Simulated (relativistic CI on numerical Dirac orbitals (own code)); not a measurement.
Input to a radial Dirac CI calculation:

```
atom Og  Z=118  charge=116  electrons=2
nucleus A=295  rms_radius_fm=6.1352
hamiltonian dirac-coulomb  breit=on  qed=on  c_scale=1
orbitals kli  potential=per-configuration
slater_scale 1
correlation none
mixing on
configurations
  1s2
  1s 2p
  1p 2p
  1s 1p
end
```

Q: How did the run end?

A: The self-consistent field of one configuration failed: SCF of 1p 2p ended with code -1.
